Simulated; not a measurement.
One change: `FBSCF` becomes `[NH2][GeH2][S]CF`.

PBE0-D4/def2-TZVP geometries, multiplicity 1. Each molecule was computed in one conformer, which needn't be the lowest.

Scalar relativity is left out up to krypton.

| property | `FBSCF` |
| --- | --- |
| HOMO–LUMO gap (PBE/def2-TZVPP) / eV | 5.32 |
| LUMO energy (B3LYP/def2-TZVPP) / eV | -1.07 |
| size of the dipole moment (B3LYP/def2-TZVPP) / D | 1.53 |
| HOMO–LUMO gap (B3LYP/def2-TZVPP) / eV | 7.03 |
| HOMO energy (ωB97M-V/def2-TZVPP) / eV | -10.53 |
| LUMO energy (PBE/def2-TZVPP) / eV | -1.81 |

Question: What does the change do to each property? (An estimate is asked.)

Answer: the program gave:
```
                                        property  `[NH2][GeH2][S]CF`  shift
             HOMO–LUMO gap (PBE/def2-TZVPP) / eV                5.30  -0.02
             LUMO energy (B3LYP/def2-TZVPP) / eV                0.01   1.08
size of the dipole moment (B3LYP/def2-TZVPP) / D                0.57  -0.96
           HOMO–LUMO gap (B3LYP/def2-TZVPP) / eV                6.98  -0.05
           HOMO energy (ωB97M-V/def2-TZVPP) / eV               -9.43   1.10
               LUMO energy (PBE/def2-TZVPP) / eV               -0.63   1.18
```

Dipoles are sizes alone; their direction can turn.

B3LYP here is the variant with VWN-RPA as its local correlation; programs differ in this.

Positive LUMOs are unbound, so they and the gaps depend on the basis.

Wall-clock times of runs on species here (8 to 11 atoms): PBE0-D4/def2-TZVPP single point (2 runs), 3.8 to 7.5 s each; PBE0-D4/def2-TZVP vibrational analysis, 2.3 min. They ran on 2 threads of AMD EPYC 7R13 or Arm Neoverse V1. The hosts were shared with other jobs. The program was a development build.
